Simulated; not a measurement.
C2HAlF2Se (`F[C]1=C(F)[Se][AlH]1`). Charge 0, multiplicity 1.

```csv
atom,x (Å),y (Å),z (Å)
F1,1.370,1.573,0.573
C2,0.549,0.593,0.181
C3,-0.538,0.233,0.882
F4,-0.954,0.760,2.017
Se5,-1.586,-1.224,0.113
Al6,0.273,-0.703,-1.210
H7,0.886,-1.231,-2.556
```

**Question.** What are the harmonic wavenumbers in cm⁻¹ at PBE0-D4/def2-TZVP (finite differences of forces, unscaled)? (An estimate is asked.)

**Answer.** Computed: 96, 248, 259, 303, 330, 359, 465, 506, 555, 593, 871, 1111, 1245, 1653, 1988.

**Question.** Is this a minimum?

**Answer.** Yes, all 15 modes are real.

**Question.** Give the ideal-gas thermochemistry at 298.15 K and 1 bar (rigid rotor, harmonic oscillator; point group Cs, symmetry number 1).

**Answer.** Zero-point energy 63.3 kJ/mol; H(298) − E = 83.1 kJ/mol; entropy 348.6 J/(mol·K), of which translation 172.8, rotation 119.8, vibration 56.0; G(298) − E = -20.8 kJ/mol. Modes under 100 cm⁻¹ are hindered rotations or soft bends, so the harmonic entropy is rough.

**Question.** Rotational constants (cm⁻¹)?

**Answer.** 0.09797, 0.05189, 0.03392.

Wall-clock times of runs on this molecule (7 atoms): PBE0-D4/def2-TZVP relaxation, 25 s; PBE0-D4/def2-TZVP vibrational analysis, 2 min. They ran on 4 threads (processor not recorded). The program was a development build.
